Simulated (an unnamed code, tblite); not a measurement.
Cost and result up the ladder for GaH2(iPr) (C3H9Ga) (13 atoms). Total charge 0; singlet. Geometry: PBE0-D4/def2-SVP.

```xyz
13

Ga   -0.3671   -1.8341   -0.1835
H    -0.2852   -3.0993    0.7548
H    -0.7473   -2.0283   -1.7059
C     0.0254    0.0084    0.4569
C    -1.0968    0.9747    0.0846
C     1.3666    0.4711   -0.1148
H     0.1107   -0.0319    1.5569
H    -2.0620    0.6989    0.5402
H    -1.2497    1.0206   -1.0070
H    -0.8650    2.0023    0.4195
H     1.6081    1.4962    0.2212
H     2.2064   -0.1730    0.1949
H     1.3558    0.4944   -1.2180
```

The unnamed code on 4 threads of Arm Neoverse V1 on a shared host; xTB runs through tblite. Times are rough, summed over both states, and most runs start from the orbitals of an earlier one. PBE0-D4/def2-TZVP serves as the yardstick here, not as an exact answer. The other state is a doublet.

The xTB rows come from tblite.

Raw xTB energies of ions are shifted by several eV.

```tsv
level	functions	wall time	vertical IE (eV)	difference from PBE0-D4/def2-TZVP (eV)
GFN2-xTB	30	-	13.07	3.94
GFN1-xTB	39	-	13.67	4.54
PBE-D4/def2-TZVP	195	6.1 s	8.96	-0.17
PBE0-D4/def2-TZVP	195	11 s	9.13	0.00
r2SCAN-D4/def2-TZVP	195	14 s	8.99	-0.15
```
